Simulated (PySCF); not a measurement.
Structure elucidation problem

An unknown has the formula C4H11NOSi2. Its calculated NMR data are:

1H NMR (600 MHz, computed): δ 5.40 (br, 1H), 4.98 (m, 2H), 4.69 (m, 2H), 3.01 (m, 1H), 1.88 (s, 3H), 0.38 (m, 1H), 0.23 (m, 1H).

13C{1H} NMR (computed): δ 174.0 (C), 36.1 (CH), 24.0 (CH3), 0.3 (CH2).

All values are calculated (PySCF): geometry: GFN2-xTB, PBE0/pcSseg-1 with gauge-including orbitals. No relativistic terms, no solvent model, a single conformation, one averaged value for each set of equivalent atoms.

Referencing at the same level of theory: TMS for 1H (σref 31.72) and 13C (σref 186.93).

Which of these isomers gave the spectra?
A. CNC(=O)[SiH2]/C=C/[SiH3]
B. CC(=O)NC1[SiH2]C[SiH2]1
C. [SiH3]N([SiH3])C1=COCC1
D. O=C(C/C=C\[SiH3])N[SiH3]
E. [H]/N=C\[C@@H](O[SiH3])[C@H]1C[SiH2]1

Results:

B. 

- Rings plus π bonds: 2 (1 ring in the answer).
- 4 carbon signals for 4 carbons: no two carbons are equivalent.
- Carbon types of the structure: 1 × C, 1 × CH, 1 × CH2, 1 × CH3, leaving 5 H on heteroatoms.
- δC 174.0: amide carbonyl carbon; lone-pair donation from the attached heteroatom keeps it upfield of a ketone carbonyl.
- δC 0.3: sp3 CH2 bonded to 2 Si; an electropositive neighbour leaves it electron-rich and shielded.
- δH 5.40: hydrogen on an amide-type nitrogen; exchangeable, gas-phase position.
- δH 1.88: hydrogen on a methyl carbon α to a carbonyl; α to C=O.
- δH 0.38, 0.23: hydrogen on an sp3 CH2 bonded to 2 Si; an electropositive neighbour shields it, as in TMS itself.

The others: [SiH3]N([SiH3])C1=COCC1 would give 4 signals for carbon-bound and other non-exchanging H, not 6; O=C(C/C=C\[SiH3])N[SiH3] would give 5 signals for carbon-bound and other non-exchanging H, not 6; [H]/N=C\[C@@H](O[SiH3])[C@H]1C[SiH2]1 would give 8 signals for carbon-bound and other non-exchanging H, not 6; CNC(=O)[SiH2]/C=C/[SiH3] would give 5 signals for carbon-bound and other non-exchanging H, not 6.

OH and NH positions are those of a molecule without intermolecular hydrogen bonds; in solution they move with solvent, concentration and temperature, and exchange usually removes their couplings. Amide-type NH protons are broadened by 14N but still split neighbouring CH signals. Shifts are as computed. Against solution values, carbons near 30 ppm lie about +3 ppm off and those near 130 ppm about +5 ppm. Of 1309 compounds with measured shifts, 239 miss one by over three times the rms of a fit or turn the order of signals round; such compounds aren't used in these exercises. Hydrogen bonding in solution deshields acid and N–H amide carbonyl carbons by as much as 10 ppm beyond these values. No couplings were computed; multiplicities are counted from neighbouring protons, with m where these are inequivalent, close in shift, in a saturated or five-membered ring or joined by F or P, and br s for small geminal =CH2 splittings.

Run times: 5 timed runs behind this (PBE0/pcSseg-1 NMR shielding; inputs of 19 atoms) took 44 to 89 s of wall time each (median 59 s), on one thread of Arm Neoverse N1 or Arm Neoverse V1. The hosts were shared, so the times are rough.
